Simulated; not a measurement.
The numbers below are computed, except where a source is named.
Bh5+, 102 electrons, occupied as [Rn] 5f14 6d2. Code: a radial shooting solver on a logarithmic mesh with Libxc functionals. Model: scalar-relativistic Kohn-Sham, LDA (Slater exchange, Perdew-Wang correlation), spin-polarised, spherical densities, finite nucleus; open shells are filled with parallel spins first (spin-orbit coupling, left out, can overturn this in heavy ions); Fermi nuclear charge, rms radius 5.97 fm (estimated from 0.836 A^(1/3) + 0.57 fm).

Normalised radial functions P(r) = r R(r), r in bohr:

| r | 5f up | 6d up |
|---|---|---|
| 0.0004688 | 0.0000 | 0.0000 |
| 0.0005458 | 0.0000 | 0.0000 |
| 0.0006303 | 0.0000 | 0.0000 |
| 0.0007338 | 0.0000 | 0.0000 |
| 0.0008474 | 0.0000 | 0.0000 |
| 0.0009865 | 0.0000 | 0.0000 |
| 0.001148 | 0.0000 | 0.0000 |
| 0.001326 | 0.0000 | 0.0000 |
| 0.001544 | 0.0000 | 0.0001 |
| 0.001798 | 0.0000 | 0.0001 |
| 0.002076 | 0.0000 | 0.0001 |
| 0.002417 | 0.0000 | 0.0002 |
| 0.002791 | 0.0000 | 0.0003 |
| 0.003249 | 0.0000 | 0.0005 |
| 0.003783 | 0.0000 | 0.0007 |
| 0.004368 | 0.0000 | 0.0010 |
| 0.005086 | 0.0000 | 0.0015 |
| 0.00592 | 0.0001 | 0.0022 |
| 0.006837 | 0.0001 | 0.0031 |
| 0.00796 | 0.0002 | 0.0046 |
| 0.009193 | 0.0003 | 0.0065 |
| 0.0107 | 0.0005 | 0.0094 |
| 0.01246 | 0.0009 | 0.0135 |
| 0.01439 | 0.0015 | 0.0189 |
| 0.01675 | 0.0025 | 0.0266 |
| 0.01934 | 0.0041 | 0.0364 |
| 0.02252 | 0.0068 | 0.0500 |
| 0.02622 | 0.0112 | 0.0674 |
| 0.03028 | 0.0177 | 0.0877 |
| 0.03525 | 0.0283 | 0.1129 |
| 0.04103 | 0.0446 | 0.1410 |
| 0.04739 | 0.0673 | 0.1681 |
| 0.05517 | 0.1015 | 0.1932 |
| 0.06371 | 0.1464 | 0.2086 |
| 0.07417 | 0.2092 | 0.2090 |
| 0.08635 | 0.2888 | 0.1856 |
| 0.09973 | 0.3781 | 0.1362 |
| 0.1161 | 0.4804 | 0.0546 |
| 0.1352 | 0.5781 | -0.0500 |
| 0.1561 | 0.6488 | -0.1548 |
| 0.1817 | 0.6766 | -0.2458 |
| 0.2099 | 0.6360 | -0.2865 |
| 0.2443 | 0.5041 | -0.2577 |
| 0.2844 | 0.2756 | -0.1475 |
| 0.3285 | -0.0166 | 0.0163 |
| 0.3824 | -0.3700 | 0.2102 |
| 0.4416 | -0.6996 | 0.3605 |
| 0.5141 | -0.9861 | 0.4289 |
| 0.5985 | -1.1643 | 0.3714 |
| 0.6912 | -1.2152 | 0.2033 |
| 0.8047 | -1.1535 | -0.0580 |
| 0.9368 | -1.0043 | -0.3487 |
| 1.082 | -0.8188 | -0.5973 |
| 1.259 | -0.6127 | -0.7864 |
| 1.454 | -0.4334 | -0.8723 |
| 1.693 | -0.2772 | -0.8597 |
| 1.971 | -0.1613 | -0.7560 |
| 2.277 | -0.0874 | -0.6026 |
| 2.65 | -0.0403 | -0.4212 |
| 3.085 | -0.0160 | -0.2570 |
| 3.563 | -0.0056 | -0.1399 |
| 4.148 | -0.0015 | -0.0621 |
| 4.791 | -0.0004 | -0.0240 |
| 5.577 | -0.0001 | -0.0071 |

5f up: eigenvalue -92.588 eV, 1 radial node at r = 0.326 bohr, <r> = 0.825 bohr, 90 % of the charge inside 1.27 bohr. 6d up: eigenvalue -55.455 eV, 3 radial nodes at r = 0.126, 0.324, 0.780 bohr, <r> = 1.75 bohr, 90 % of the charge inside 2.53 bohr.

The run behind this needed 0.53 s of wall time on one thread (processor not recorded).
